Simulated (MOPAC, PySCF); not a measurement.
C5H8, SMILES `C=C/C=C\C` (C–C–C–C torsion 180°), neutral singlet in the gas phase. 

Cartesian coordinates (Å):
```xyz
13

C      2.3898    -0.6241     0.2842
C      1.0638    -0.5167     0.1699
C      0.3748     0.7360    -0.0793
C     -0.9463     0.9137    -0.2045
C     -2.0169    -0.1264    -0.1182
H      2.8695    -1.5755     0.4703
H      3.0354     0.2422     0.1943
H      0.4603    -1.4123     0.2675
H      1.0151     1.6087    -0.1707
H     -1.2978     1.9241    -0.3905
H     -2.5968    -0.1592    -1.0455
H     -1.6273    -1.1253     0.0687
H     -2.7236     0.1146     0.6815
```
Charge 0, spin multiplicity 1.

All levels are single points at this geometry (B3LYP-D3(BJ)/def2-TZVP); Pople sets use spherical d functions. Orbital energies aren't observables, and empty levels follow the basis.

PM6 in MOPAC gives dipole (D) = 0.89.

Q: Estimate the dipole (D) from each of these levels: B3LYP-D3(BJ)/def2-TZVP in PySCF; B3LYP/6-311+G** in PySCF; B3LYP/6-31G* in PySCF; BP86/6-31G* in PySCF; AM1 in MOPAC.

A: 
```
level                            dipole (D)
-------------------------------  ----------
B3LYP-D3(BJ)/def2-TZVP in PySCF        0.59
B3LYP/6-311+G** in PySCF               0.61
B3LYP/6-31G* in PySCF                  0.53
BP86/6-31G* in PySCF                   0.58
AM1 in MOPAC                           0.31
```
